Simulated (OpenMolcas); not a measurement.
**Pa4+: ligand-field states by method**

Pa4+ with 7 ligands (chloride) in pentagonal bipyramidal coordination (D5h) at 2.73 Å. A charge of +0.429 e stands 2.6 Å behind each ligand. Ligand basis ANO-RCC-VDZP.
```
Pa    0.0000    0.0000    0.0000
Cl    2.7300    0.0000    0.0000
Cl    0.8436    2.5964    0.0000
Cl   -2.2086    1.6047    0.0000
Cl   -2.2086   -1.6047    0.0000
Cl    0.8436   -2.5964    0.0000
Cl    0.0000    0.0000    2.7300
Cl    0.0000    0.0000   -2.7300
```

```
Program             : OpenMolcas 26.06
Basis               : ANO-RCC-VTZP [9s8p6d4f2g1h]
Scalar Hamiltonian  : DKH2, point nucleus
Active space        : 1 electron in 7 orbitals (5f)
State averaging     : 2S+1 = 2 odd, 7 roots
Spin-orbit coupling : state interaction with AMFI integrals over the reference wave functions
```

I. CASSCF
II. SS-CASPT2, IPEA 0.25 Eh, imaginary shift 0.1 Eh (closed shells correlated: 6s 6p and the ligand valence shells)

Spin-free states in cm-1, each column counted from its own energy of the first state listed:

```tsv
State	Degeneracy	I	II
2S+1 = 2	2	0	0
2S+1 = 2	2	955	880
2S+1 = 2	2	1846	1680
2S+1 = 2	1	2002	2180
```

From I to II, I's first state of the same spin (2S+1 = 2) moves from 955 to 880 cm-1, by about -73 cm-1.

With spin-orbit coupling the lowest J multiplet is 1278 (I), 1166 (II) cm-1 wide, a factor of 0.91 from I to II.

χT at 300 K: I 0.37, II 0.38 cm3 K/mol.

Over all roots computed the reference weight is 0.63 in II; a low but even weight reflects the number of correlated electrons. Splittings of an f shell from a small cluster at a set distance can be off by tens of per cent, mostly too small (holds for II). No measured value stands beside these numbers; the geometry was imposed, not optimised, and the real ion may take another.

Cost: of two timed runs behind this (inputs of 8 atoms), the shorter took 5.2 min of wall time and the longer 11 min, on one thread of Arm Neoverse V1. Launch command: `OMP_NUM_THREADS=1 MOLCAS_MEM=2457 MOLCAS_PROJECT=a pymolcas a.inp > a.log`. The hosts were shared with other jobs, which can slow a run.
